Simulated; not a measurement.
```yaml
crystal:
  periodic: [false, false, false]
  atoms:
    - {symbol: O, position_ang: [-2.462317, -0.693406, -0.802897]}
    - {symbol: C, position_ang: [-1.367837, -0.418628, -0.457915]}
    - {symbol: O, position_ang: [-0.595543, -1.149574, 0.364248]}
    - {symbol: C, position_ang: [0.691166, -0.562410, 0.460770]}
    - {symbol: C, position_ang: [0.492982, 0.818513, -0.141075]}
    - {symbol: F, position_ang: [0.327772, 1.752657, 0.841568]}
    - {symbol: O, position_ang: [-0.688625, 0.696694, -0.859311]}
    - {symbol: H, position_ang: [0.990749, -0.505335, 1.506189]}
    - {symbol: H, position_ang: [1.408001, -1.158835, -0.107865]}
    - {symbol: H, position_ang: [1.286753, 1.169025, -0.800712]}
basis:
  gaussian: {orbitals: cc-pVTZ}
magnetization: {spin_polarized: true, initial_magnetization: 4}
hamiltonian: {xc: {name: wB97}}
output: {forces: true}
```

```sh
$ dft run in.yaml --threads 4 --pin off --events-out ev --progress --plain --max-ram 10444MiB
```

Output, abridged:

```
Functional definition: wB97
1319 factors; their error is unknown
369 factors; integrals over basis functions are off by at most 1.6e-5 eV
mean field evaluation 1: about -11994.9125 eV, gradient 4.3e1 eV
mean field evaluation 2: about -11969.8425 eV, gradient 8.9e1 eV
mean field evaluation 4: about -12002.9964 eV, gradient 1.1e1 eV
mean field evaluation 8: about -12004.3046 eV, gradient 3.0e0 eV
mean field evaluation 16: about -12004.7642 eV, gradient 1.9e-1 eV
mean field evaluation 32: about -12004.7443 eV, gradient 5.8e-6 eV
mean field -12004.74429988 eV, -441.1662159128 hartree, gradient 5.7e-6 eV, S^2 6.012545; 6 other end points of the search recorded, 0 dependent functions left out
reference -12004.74429723 eV, -441.1662158153 hartree; 29, 25 occupied and 223, 227 virtual orbitals, 1319 factors
Total energy: -12004.74429723 eV, -441.1662158153 hartree
Atom 0 at    -2.462317    -0.693406    -0.802897 Å, force   -12.283667    -2.837854    -3.921975 eV/Å
Atom 1 at    -1.367837    -0.418628    -0.457915 Å, force     9.993384     5.032121     1.556238 eV/Å
Atom 2 at    -0.595543    -1.149574     0.364248 Å, force    -3.616405    -6.509651     2.552176 eV/Å
Atom 3 at     0.691166    -0.562410     0.460770 Å, force     6.962999     5.802746     0.729144 eV/Å
Atom 4 at     0.492982     0.818513    -0.141075 Å, force     1.565468    -1.986113     1.464981 eV/Å
Atom 5 at     0.327772     1.752657     0.841568 Å, force    -0.013798     0.381648     0.432603 eV/Å
Atom 6 at    -0.688625     0.696694    -0.859311 Å, force    -1.963440     1.465053    -2.376600 eV/Å
Atom 7 at     0.990749    -0.505335     1.506189 Å, force    -0.342720    -0.675218     0.399759 eV/Å
Atom 8 at     1.408001    -1.158835    -0.107865 Å, force    -0.096383    -0.702785    -0.347146 eV/Å
Atom 9 at     1.286753     1.169025    -0.800712 Å, force    -0.205437     0.030053    -0.489181 eV/Å
Dipole moment:     0.211627    -0.253197    -0.068824 e Å
```

(1) What is wrong with this run?

## Answers

(1) The spin is set far too high for this molecule. The calculation finished and met its thresholds. The result belongs to that input, not to the molecule as meant.
